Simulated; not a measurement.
Results of a calculation; reference values are marked as such.
Ac II, 88 electrons, occupied as [Rn] 7s2 (the NIST ground configuration). Code: a radial shooting solver on a logarithmic mesh with Libxc functionals. Model: Dirac Kohn-Sham, AM05, spin-unpolarised, spherical densities, finite nucleus; Fermi nuclear charge, rms radius 5.6697 fm.

X-ray form factor f0, the Fourier transform of the density (f0(0) = 88):

sin(theta)/lambda (1/angstrom)  f0 (electrons)
0.05                                    86.489
0.1                                     82.876
0.15                                    78.619
0.2                                     74.374
0.25                                    70.280
0.3                                     66.407
0.4                                     59.508
0.5                                     53.643
0.6                                     48.552
0.8                                     40.227
1                                       33.901
1.25                                    27.787
1.5                                     23.014
2                                       16.902

The calculation behind this took 0.23 s of wall time on one thread (processor not recorded).
